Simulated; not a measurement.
Species: Bk7+. Configuration: [Rn] 5f4. All-electron calculation, Dirac Kohn-Sham, PBE, spin-unpolarised, spherical densities, finite nucleus; open shells are shared between the two j in proportion to 2j + 1; Fermi nuclear charge, rms radius 5.82 fm (estimated from 0.836 A^(1/3) + 0.57 fm). Program: a radial shooting solver on a logarithmic mesh with Libxc functionals.

Spin-orbit splittings of the eigenvalues, e(l+1/2) - e(l-1/2), with zeta = 2 splitting/(2l+1) and mean radii in bohr:

shell  occ.  splitting (eV)  zeta (eV)  <r> j=l-1/2  <r> j=l+1/2
2p        6            4996       3330      0.04177      0.05270
3p        6            1167      778.0       0.1271       0.1467
3d       10           229.3      91.72       0.1261       0.1317
4p        6           312.5      208.4       0.2909       0.3287
4d       10           56.39      22.56       0.3233       0.3343
4f       14           15.36      4.389       0.3187       0.3240
5p        6           79.58      53.05       0.6192       0.6966
5d       10           12.17      4.867       0.7608       0.7861
5f        4           2.023     0.5780        1.004        1.021
6p        6           17.10      11.40        1.337        1.502

Timing: the run behind this needed 0.17 s of wall time on one thread (processor not recorded).
